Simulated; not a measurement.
Reactions of C2H7BF2Si, SMILES `C[SiH2]C(F)BF`.

Calculated with an electronic-structure code (gas phase, PBE0-D4/def2-TZVP geometries, no zero-point term in ΔE). CCSD(T)/CBS adds triple-zeta CCSD(T) − MP2 to the extrapolated MP2 energy (def2 sets, frozen cores). This one scheme is used for every species. Double bonds are as drawn, so ΔE can hold a change between cis and trans. Functionals use def2-TZVPP. For Br, Ga outer-core shells are correlated without core-valence functions, which leaves a few kJ/mol of doubt a bond. Scalar relativity is left out up to krypton. Each species was taken in one conformer, which may not be the lowest.

```json
{"reaction": "`C[SiH2]C(F)BF` + `C[SiH3]` → `FBC[SiH3]` + `C[SiH2]CF`", "ωB97M-V (eV)": "-0.08", "PBE-D4 (eV)": "-0.08", "PBE0-D4 (eV)": "-0.09"}
{"reaction": "`C[SiH2]C(F)BF` + `OCO` → `OCBF` + `C[SiH2]C(O)F`", "ωB97M-V (eV)": "0.15", "PBE-D4 (eV)": "0.15", "PBE0-D4 (eV)": "0.16"}
{"reaction": "`C[SiH2]C(F)BF` + `OC(O)Cl` → `C[SiH2]C(O)O` + `FBC(F)Cl`", "ωB97M-V (eV)": "0.34", "PBE-D4 (eV)": "0.30", "PBE0-D4 (eV)": "0.34"}
{"reaction": "`C[SiH2]C(F)BF` + `FCS` → `C[SiH2]C(F)S` + `FBCF`", "ωB97M-V (eV)": "0.08", "PBE-D4 (eV)": "0.07", "PBE0-D4 (eV)": "0.08"}
{"reaction": "`C[SiH2]C(F)BF` + `[AlH2][CH2]CBr` → `FBC[CH2][AlH2]` + `C[SiH2]C(F)Br`", "ωB97M-V (eV)": "0.10", "PBE-D4 (eV)": "0.06", "PBE0-D4 (eV)": "0.10"}
{"reaction": "`C[SiH2]C(F)BF` + `[CH3][GaH][Cl]` → `C[SiH2][GaH][Cl]` + `CC(F)BF`", "ωB97M-V (eV)": "0.10", "PBE-D4 (eV)": "0.00", "PBE0-D4 (eV)": "0.00"}
{"reaction": "`C[SiH2]C(F)BF` + `[SiH3]Br` → `FB[SiH3]` + `C[SiH2]C(F)Br`", "ωB97M-V (eV)": "1.87", "PBE-D4 (eV)": "1.66", "PBE0-D4 (eV)": "1.78"}
{"reaction": "`C[SiH2]C(F)BF` + `B[SiH2]O` → `B[SiH2]OBF` + `C[SiH2]CF`", "ωB97M-V (eV)": "-1.46", "PBE-D4 (eV)": "-1.38", "PBE0-D4 (eV)": "-1.42"}
{"reaction": "`C[SiH2]C(F)BF` + dimethylamine → `C[SiH2]N(C)C` + `FBCF`", "ωB97M-V (eV)": "-0.53", "PBE-D4 (eV)": "-0.46", "PBE0-D4 (eV)": "-0.51"}
{"reaction": "`C[SiH2]C(F)BF` + `O=C/C(F)=C/F` → `C[SiH2]/C(F)=C\\F` + `O=CC(F)BF`", "ωB97M-V (eV)": "0.09", "PBE-D4 (eV)": "0.18", "PBE0-D4 (eV)": "0.15"}
```

Task: Give the CCSD(T)/CBS values in the same order. (Estimate.)

Result: Computed: -0.11, 0.16, 0.32, 0.06, 0.09, 0.07, 1.82, -1.48, -0.55, 0.08 eV.

Largest T1 diagnostic: 0.015, for `O=C/C(F)=C/F`.

Wall times of runs on species here (5 to 16 atoms): PBE-D4/def2-TZVPP single point (28 runs), 0.75 to 5 s each on 2 to 4 threads, plus one NVIDIA H100 GPU for 2 of the runs; B97M-V/def2-TZVPP single point (16 runs), 2.5 to 14 s each on 2 to 4 threads, plus one NVIDIA H100 GPU for one of the runs; PBE0-D4/def2-TZVP relaxation (28 runs), 2.9 s to 2.2 min each on 2 to 4 threads, plus one NVIDIA H100 GPU for 3 of the runs; PBE0-D4/def2-TZVP vibrational analysis (16 runs), 18 s to 4.2 min each on 2 to 4 threads, plus one NVIDIA H100 GPU for one of the runs. They ran on various AMD EPYC, Arm Neoverse and Intel Xeon processors (where recorded). Some hosts and some GPUs were shared with other jobs. The program was a development build.
